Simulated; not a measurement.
All-electron atom: Es45+ in [Kr] 4d10 4f8 (the NIST ground configuration).

All-electron calculation, Dirac Kohn-Sham, PBEsol, spin-unpolarised, spherical densities, finite nucleus; open shells fill j = l - 1/2 first; Fermi nuclear charge, rms radius 5.85 fm (estimated from 0.836 A^(1/3) + 0.57 fm). Program: a radial shooting solver on a logarithmic mesh with Libxc functionals.

Energy parts (hartree):
| part | energy |
|---|---|
| total | -32731.9059 |
| kinetic | 42116.3108 |
| electron-nucleus | -82389.6771 |
| Hartree | 8005.3440 |
| exchange-correlation | -463.8837 |

Orbitals (lengths in bohr, moments of r in powers of bohr; <r^-3> diverges for s and p1/2):
| orbital | occ. | eigenvalue (hartree) | <r^-3> | <r^2> | <1/r> | <r^4> |
|---|---|---|---|---|---|---|
| 1s1/2 | 2 | -5161.368 | - | 0.0002117 | 140.5 | 1.316e-07 |
| 2s1/2 | 2 | -1047.787 | - | 0.003075 | 36.18 | 0.00001712 |
| 2p1/2 | 2 | -1016.890 | - | 0.002076 | 36.24 | 9.512e-06 |
| 2p3/2 | 4 | -812.9178 | 46310 | 0.003231 | 24.83 | 0.00002056 |
| 3s1/2 | 2 | -320.6645 | - | 0.01983 | 13.09 | 0.0005982 |
| 3p1/2 | 2 | -306.3130 | - | 0.01763 | 13.02 | 0.0004976 |
| 3p3/2 | 4 | -258.0099 | 12000 | 0.02352 | 9.996 | 0.0008625 |
| 3d3/2 | 4 | -235.4718 | 2150 | 0.01745 | 9.890 | 0.0005322 |
| 3d5/2 | 6 | -226.0863 | 1580 | 0.01898 | 9.331 | 0.0006192 |
| 4s1/2 | 2 | -130.3963 | - | 0.08570 | 5.823 | 0.01037 |
| 4p1/2 | 2 | -123.7499 | - | 0.08382 | 5.733 | 0.01013 |
| 4p3/2 | 4 | -109.5067 | 3650 | 0.1052 | 4.702 | 0.01576 |
| 4d3/2 | 4 | -99.07939 | 640.3 | 0.09959 | 4.559 | 0.01474 |
| 4d5/2 | 6 | -96.40557 | 460.3 | 0.1056 | 4.365 | 0.01647 |
| 4f5/2 | 6 | -83.19591 | 124.6 | 0.08849 | 4.169 | 0.01259 |
| 4f7/2 | 2 | -82.39685 | 116.0 | 0.09091 | 4.097 | 0.01321 |
| 5s1/2 | 0 | -69.11211 | - | 0.2785 | 3.071 | 0.1044 |
| 5p1/2 | 0 | -66.02159 | - | 0.2834 | 3.008 | 0.1090 |
| 5p3/2 | 0 | -60.60702 | 1436 | 0.3363 | 2.611 | 0.1525 |

The highest occupied level is 4f7/2 at -2242.1 eV. Summed over all electrons, <r^2> = 2.881 bohr^2, which gives a Langevin (diamagnetic) susceptibility term of -2.28 x 10^-6 cm^3/mol.

Time and hardware: the run behind this took 0.09 s (wall time) on one thread (processor not recorded).
